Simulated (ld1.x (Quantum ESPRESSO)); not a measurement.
Pseudopotential generation for Er: TM, PBE, scalar-relativistic.

The input file (ld1.x (Quantum ESPRESSO) 7.5):

```
&input
   title='Er', zed=68., rel=1, dft='PBE', iswitch=3,
   config='[Xe] 4f12 5d0 6s2 6p0',
   nld=4, rlderiv=2.85, eminld=-6.0, emaxld=5.0, deld=0.02
 /
 &inputp
   pseudotype=2, tm=.true., lloc=0,
   nlcc=.true., new_core_ps=.true.,
   file_pseudopw='Er.UPF', file_wfcaegen='ae.wfc', file_wfcncgen='nc.wfc', file_beta='beta', file_chi='chi'
 /
4
5P  2  1   6.00   0.00  1.40  1.40  0.0
5D  3  2   0.00   0.00  2.60  2.60  0.0
4F  4  3  12.00   0.00  1.00  1.00  0.0
5S  1  0   2.00   0.00  1.95  1.95  0.0
 &test
   configts(1)='4f12 5s2 5p6 5d0 6s2 6p0'
 /
```

Command:

```bash
ld1.x < Er.in > Er.out
```

Resulting log (shortened: banner, matrices, multipoles, cross overlaps and the repeated all-electron block are left out):

```
[... start of the log left out ...]
       r > 0.67 : true rho core
      Core charge pseudized with two Bessel functions
      Integrated core pseudo-charge :  29.24

      Wfc   5P  rcut= 1.392  Using Troullier-Martins method

      Wfc   5D  rcut= 2.600  Using Troullier-Martins method

      Wfc   4F  rcut= 1.006  Using Troullier-Martins method

     ------------------- End of pseudopotential generation -------------------

     Computing logarithmic derivative in   2.85554

       Warning: n=4, l=3 expected 0 nodes, found 1
       Setting wfc to zero for this iteration
       (This warning will only be printed once per wavefunction)

       Warning: n=1, l=0 expected 0 nodes, found 1
       Setting wfc to zero for this iteration
       (This warning will only be printed once per wavefunction)

       Warning: n=2, l=1 expected 0 nodes, found 1
       Setting wfc to zero for this iteration
       (This warning will only be printed once per wavefunction)

       Warning: n=2, l=0 expected 1 nodes, found 0
       Setting wfc to zero for this iteration
       (This warning will only be printed once per wavefunction)

 %%%%%%%%%%%%%%%%%%%%%%%%%%%%%%%%%%%%%%%%%%%%%%%%%%%%%%%%%%%%%%%%%%%%%%%%%%%%%%
     Error in routine run_pseudo (1):
     Errors in PS-KS equation
 %%%%%%%%%%%%%%%%%%%%%%%%%%%%%%%%%%%%%%%%%%%%%%%%%%%%%%%%%%%%%%%%%%%%%%%%%%%%%%

     stopping ...
```

The run stopped because the pseudo-atom solver did not find the valence states with the expected number of nodes, which is the usual sign of a ghost state.

The run took about 0.91 s on one core of a shared server CPU.
